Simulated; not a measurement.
Question: Coulomb parameter of the 4f shell of the promethium ion Pm3+ in the model configuration [Xe] 4f2.5 5d1.5, as a second difference U = [E(n + 1) + E(n - 1) - 2 E(n)] / (1)^2 with all orbitals relaxed. "Bare": the charge of the atom changes with n. "Screened": the 5d shell takes up the change at fixed total charge, which measures U(4f,4f) + U(5d,5d) - 2 U(4f,5d). All-electron calculation, scalar-relativistic Kohn-Sham, PBEsol, spin-unpolarised, spherical densities, finite nucleus; Fermi nuclear charge, rms radius 4.962 fm. Program: a radial shooting solver on a logarithmic mesh with Libxc functionals. Estimate both.

Answer: U(bare) = 19.481 eV, U(screened by 5d) = 5.761 eV, against the Slater integral F0(4f,4f) = 29.220 eV with frozen orbitals.

Run times: 5 timed runs behind this needed 0.12 s of wall time each, on one thread (processor not recorded).
